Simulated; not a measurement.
Reactions of GaH₅N₂ (`[NH2][GaH][NH2]`).

Isolated molecules relaxed with PBE0-D4/def2-TZVP; ΔE leaves out vibrations. CCSD(T)/CBS is the MP2 limit (def2-TZVPP, def2-QZVPP) plus CCSD(T) − MP2 in def2-TZVPP, frozen cores. This one scheme is used for every species. Functionals use def2-TZVPP. For Br, Ga, Ge outer-core shells are correlated without core-valence functions, which leaves a few kJ/mol of doubt a bond. Scalar relativity is left out up to krypton. One conformer a species, not always the lowest.

```
                                                                                   reaction  CCSD(T)/CBS(def2) (kJ/mol)
                                  `[NH2][GaH][NH2]` + silanol → `[NH2][GaH][O][SiH3]` + NH₃                         -42
            `[NH2][GaH][NH2]` + `O[SiH2][O][GeH3]` → `[NH2][GaH][O][SiH2]O` + `[NH2][GeH3]`                          -4
`[NH2][GaH][NH2]` + `O[Si@H](Cl)[Si@@H](O)F` → `[NH2][Ga]([NH2])[OH]` + `O[SiH](F)[SiH2]Cl`                           ?
                                  `[NH2][GaH][NH2]` + `CC(O)F` → `CC(F)[O][GaH][NH2]` + NH₃                         -27
                     `[NH2][GaH][NH2]` + `FC(F)(Cl)Br` → `[NH2][Ga]([NH2])[Br]` + `FC(F)Cl`                           ?
                                    `[NH2][GaH][NH2]` + silanol → `[NH2][GaH][SiH2]O` + NH₃                          30
                `[NH2][GaH][NH2]` + `N[Si]1(F)C=N1` → `[NH2][Ga]([NH2])[F]` + `N[SiH]1C=N1`                          52
```

Question: Fill in the missing values. (Estimate.)

Answer: Computed: `[NH2][GaH][NH2]` + `O[Si@H](Cl)[Si@@H](O)F` → `[NH2][Ga]([NH2])[OH]` + `O[SiH](F)[SiH2]Cl`: +45.7 kJ/mol; `[NH2][GaH][NH2]` + `FC(F)(Cl)Br` → `[NH2][Ga]([NH2])[Br]` + `FC(F)Cl`: -211.2 kJ/mol.

Largest T1 diagnostic: 0.014, for `[NH2][GaH][SiH2]O`.

Wall times of runs on species here (4 to 13 atoms): PBE0-D4/def2-TZVPP single point (19 runs), 0.46 to 10 s each on 2 to 4 threads, plus one NVIDIA H100 GPU for one of the runs; PBE0-D4/def2-TZVP vibrational analysis (17 runs), 7.5 s to 3.9 min each on 2 to 4 threads, plus one NVIDIA H100 GPU for one of the runs. They ran on various AMD EPYC, Arm Neoverse and Intel Xeon processors (where recorded). Some hosts and some GPUs were shared, so the times are rough. The program was a development build.
